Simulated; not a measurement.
Reactions of `B[CH2][AlH][GeH3]`.

Gas-phase electronic energies from the program, PBE0-D4/def2-TZVP geometries. CBS: MP2 limit from def2 TZ/QZ plus the TZ coupled-cluster correction, frozen cores. This one scheme is used for every species. Functionals use def2-TZVPP. For Br, Ge outer-core shells are correlated without core-valence functions, which leaves a few kJ/mol of doubt a bond. Scalar relativity is left out up to krypton. Each species was taken in one conformer, which may not be the lowest. Close contacts that the SMILES don't draw, and that count in the energies: Br···B 2.32 Å in `BCBr`.

```tsv
reaction	ωB97M-V (kJ/mol)
`B[CH2][AlH][GeH3]` + `[CH3][Al]([OH])[F]` → `[CH3][Al]([F])[O][GeH3]` + `B[CH2][AlH2]`	-5
`B[CH2][AlH][GeH3]` → `B[CH2][AlH2]` + `[GeH2]`	190
`B[CH2][AlH][GeH3]` + HBr → `BCBr` + `[AlH2][GeH3]`	85
`B[CH2][AlH][GeH3]` + `C[SiH2]O` → `BO[SiH2]C` + `[CH3][AlH][GeH3]`	-101
`B[CH2][AlH][GeH3]` + H₂ → `[AlH2][GeH3]` + `BC`	20
`B[CH2][AlH][GeH3]` + `[CH3][AlH][SH]` → `[CH3][AlH][S][GeH3]` + `B[CH2][AlH2]`	-19
`B[CH2][AlH][GeH3]` + `C[SiH2]Cl` → `C[SiH](Cl)[GeH3]` + `B[CH2][AlH2]`	16
`B[CH2][AlH][GeH3]` + H–F → `F[CH2][AlH][GeH3]` + BH₃	161
`B[CH2][AlH][GeH3]` + CH₃OH → `C[O][AlH][GeH3]` + `BC`	-103
`B[CH2][AlH][GeH3]` + `CB(C)C` → `BCB(C)C` + `[CH3][AlH][GeH3]`	22
```

Give the CCSD(T)/CBS values in the same order. (Estimate.)

The program gave: -1, 202, 83, -100, 23, -17, 17, 171, -102, 22 kJ/mol.

Largest T1 diagnostic: 0.013, for `C[O][AlH][GeH3]`.

Wall times of runs on species here (2 to 15 atoms): PBE0-D4/def2-TZVPP single point (24 runs), 0.05 to 4.3 s each; wB97M-V/def2-TZVPP single point (24 runs), 0.15 to 16 s each; PBE0-D4/def2-TZVP relaxation (24 runs), 0.15 s to 2.4 min each; PBE0-D4/def2-TZVP vibrational analysis (19 runs), 0.15 s to 2.4 min each. They ran on 2 to 4 threads of various AMD EPYC, Arm Neoverse and Intel Xeon processors (where recorded). Some hosts were shared with other jobs. The program was a development build.
